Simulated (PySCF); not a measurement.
Cartesian coordinates (Å):
```xyz
13

Fe    -0.0012    -0.0002    -0.0045
O      2.6023     1.4762    -0.4028
C      1.6329     0.9265    -0.2547
O      1.3173    -2.5662    -0.8956
C      0.8264    -1.6108    -0.5638
O     -2.6046    -1.4768     0.3947
C     -1.6353    -0.9269     0.2459
O      0.7734    -0.5945     2.8528
C      0.4849    -0.3731     1.7889
O     -0.7757     0.5936    -2.8619
C     -0.4874     0.3726    -1.7980
O     -1.3198     2.5660     0.8861
C     -0.8289     1.6104     0.5546
```
Charge +2, spin multiplicity 1.

Q: What is the computed HOMO–LUMO gap, total energy and coordination number (r2SCAN-D4/def2-TZVP // r2SCAN-D4/def2-SVP in PySCF)?

A: 
```json
{
 "HOMO–LUMO gap": "5.09 eV",
 "total_energy": "-1943.0306 Ha",
 "coordination_number": "6"
}
```
